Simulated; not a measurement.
Values are calculated unless marked as measured or tabulated.
Fr42+, configuration [Kr] 4d9 (the NIST ground configuration). Code: a radial shooting solver on a logarithmic mesh with Libxc functionals. Model: scalar-relativistic Kohn-Sham, PBE, spin-unpolarised, spherical densities, point nucleus.

X-ray form factor f0, the Fourier transform of the density (f0(0) = 45):

sin(theta)/lambda (1/angstrom)  f0 (electrons)
0.05                                    44.949
0.1                                     44.795
0.15                                    44.541
0.2                                     44.189
0.25                                    43.744
0.3                                     43.209
0.4                                     41.894
0.5                                     40.298
0.6                                     38.481
0.8                                     34.451
1                                       30.308
1.25                                    25.571
1.5                                     21.721
2                                       16.728

Timing: the calculation behind this took 0.12 s on one thread (processor not recorded).
